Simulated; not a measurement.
The einsteinium ion Es18+, 81 electrons, occupied as [Hg] 5f1 (the NIST ground configuration).

Method: scalar-relativistic Kohn-Sham, LDA (Slater exchange, Perdew-Wang correlation), spin-polarised, spherical densities, point nucleus; open shells are filled with parallel spins first (spin-orbit coupling, left out, can overturn this in heavy ions); computed with a radial shooting solver on a logarithmic mesh with Libxc functionals.

Energy parts (eV):
total: -917451.32
kinetic: 1121129.03
electron-nucleus: -2330479.09
Hartree: 305738.91
exchange-correlation: -13840.18

Orbitals (lengths in bohr, moments of r in powers of bohr; <r^-3> diverges for s and p1/2; r(max) is where P^2 peaks):
| orbital | occ. | eigenvalue (eV) | r(max) | <r^2> | <r^-3> | <r> |
|---|---|---|---|---|---|---|
| 1s down | 1 | -139659.2 | 0.007041 | 0.0002105 | - | 0.01217 |
| 1s up | 1 | -139659.2 | 0.007041 | 0.0002105 | - | 0.01217 |
| 2s up | 1 | -27186.86 | 0.04290 | 0.003116 | - | 0.05107 |
| 2s down | 1 | -27186.84 | 0.04290 | 0.003116 | - | 0.05107 |
| 2p up | 3 | -21982.18 | 0.03758 | 0.002918 | 65370 | 0.04874 |
| 2p down | 3 | -21982.17 | 0.03758 | 0.002918 | 65370 | 0.04874 |
| 3s up | 1 | -7308.350 | 0.1221 | 0.02001 | - | 0.1321 |
| 3s down | 1 | -7308.113 | 0.1221 | 0.02001 | - | 0.1321 |
| 3p up | 3 | -5889.754 | 0.1270 | 0.02220 | 16330 | 0.1382 |
| 3p down | 3 | -5889.505 | 0.1270 | 0.02220 | 16330 | 0.1382 |
| 3d up | 5 | -4806.117 | 0.1042 | 0.01861 | 1685 | 0.1262 |
| 3d down | 5 | -4805.913 | 0.1042 | 0.01861 | 1685 | 0.1262 |
| 4s up | 1 | -2216.842 | 0.2708 | 0.09071 | - | 0.2835 |
| 4s down | 1 | -2216.672 | 0.2708 | 0.09071 | - | 0.2835 |
| 4p up | 3 | -1754.528 | 0.2934 | 0.1083 | 4485 | 0.3090 |
| 4p down | 3 | -1754.366 | 0.2934 | 0.1083 | 4485 | 0.3089 |
| 4d up | 5 | -1341.730 | 0.2957 | 0.1169 | 428.6 | 0.3190 |
| 4d down | 5 | -1341.549 | 0.2957 | 0.1169 | 428.6 | 0.3189 |
| 4f up | 7 | -922.5330 | 0.2525 | 0.1103 | 99.06 | 0.3083 |
| 4f down | 7 | -922.2840 | 0.2525 | 0.1103 | 99.07 | 0.3083 |
| 5s up | 1 | -789.6386 | 0.5487 | 0.3608 | - | 0.5686 |
| 5s down | 1 | -788.8965 | 0.5485 | 0.3605 | - | 0.5684 |
| 5p up | 3 | -636.9045 | 0.6114 | 0.4539 | 1227 | 0.6369 |
| 5p down | 3 | -636.0189 | 0.6111 | 0.4535 | 1228 | 0.6367 |
| 5d up | 5 | -489.0444 | 0.6727 | 0.5696 | 105.6 | 0.7113 |
| 5d down | 5 | -488.0713 | 0.6724 | 0.5693 | 105.8 | 0.7111 |
| 6s up | 1 | -372.4538 | 1.047 | 1.240 | - | 1.058 |
| 6s down | 1 | -371.5875 | 1.047 | 1.242 | - | 1.059 |
| 5f up | 1 | -344.1184 | 0.7547 | 0.7698 | 19.27 | 0.8228 |
| 5f down | 0 | -343.1147 | 0.7543 | 0.7702 | 19.28 | 0.8229 |

The highest occupied level is 5f up at -344.12 eV. For comparison, the ionisation energy in NIST's Atomic Spectra Database is 367 eV (theoretical). In exact Kohn-Sham theory the highest level is minus the ionisation energy, but local and semilocal functionals leave it too shallow, through self-interaction and a potential that decays too fast; potentials with the right tail come closer.

Time and hardware: the run behind this took 0.41 s of wall time on one thread (processor not recorded).
